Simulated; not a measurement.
The gradient vanishes at this geometry of [GaHF3]−.

```xyz
5

Ga     0.0000    -0.0538     0.0000
F      1.8605    -0.0228     0.0000
F      0.0000     1.7504     0.0000
F     -1.8605    -0.0228     0.0000
H      0.0000    -1.6508     0.0000
```
Charge -1, spin multiplicity 1.

Is this stationary point a minimum or a saddle point for PBE0/def2-TZVPD, restricted? Give the evidence from the Hessian.

First-order saddle, 247i cm⁻¹. Harmonic wavenumbers (cm⁻¹): 247i, 255, 294, 416, 436, 529, 596, 826, 1816. The lowest imaginary mode moves mainly H5. Stepping along it and relaxing lowers the energy by 34.1 kcal/mol: the bonds are kept, in a shape that is tetrahedral (that point against this one: F–Ga 1.81 against 1.80/1.86 Å; sorted bond angles differing by up to 72°), and the point group is then C3v (minimum).
